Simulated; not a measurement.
Correlation energies of CH6F2N2Si, SMILES `NC(F)(F)N[SiH3]` by basis set

```csv
atom,x (Å),y (Å),z (Å)
N1,0.902,1.202,-0.057
C2,0.129,0.481,-0.988
F3,1.007,-0.178,-1.812
F4,-0.579,1.281,-1.857
N5,-0.755,-0.371,-0.333
Si6,-0.367,-1.118,1.188
H7,0.339,1.883,0.433
H8,1.691,1.646,-0.505
H9,-1.461,-0.764,-0.935
H10,-1.429,-2.143,1.364
H11,-0.442,-0.149,2.310
H12,0.966,-1.769,1.193
```

The species carries charge 0 and has multiplicity 1. The structure was optimised at the PBE0-D4/def2-TZVP level. It is one conformer, not always the lowest. Frozen core, restricted reference. CBS rows extrapolate triple and quadruple zeta; past MP2 they add the triple-zeta difference.

| basis | HF (Eh) | MP2 corr. |
| --- | --- | --- |
| def2-TZVPP | -638.27568 | -1.20699 |
| def2-QZVPP | -638.30030 | -1.30608 |

**Question.** Estimate the CCSD correlation energy and the (T) correction in each basis where they were run (hartree).

**Answer.** 
```
     basis  CCSD corr.       (T)
def2-TZVPP    -1.24189  -0.04355
 CBS(def2)    -1.41438     as TZ
```

Wall-clock times of runs on this molecule (12 atoms): PBE0-D4/def2-TZVPP single point, 9.6 s; MP2/def2-QZVPP single point, 61 s; PBE0-D4/def2-TZVP relaxation, 92 s. They ran on 4 threads of Intel Xeon at 2.5 GHz. The hosts were shared, so the times are rough. The program was a development build.
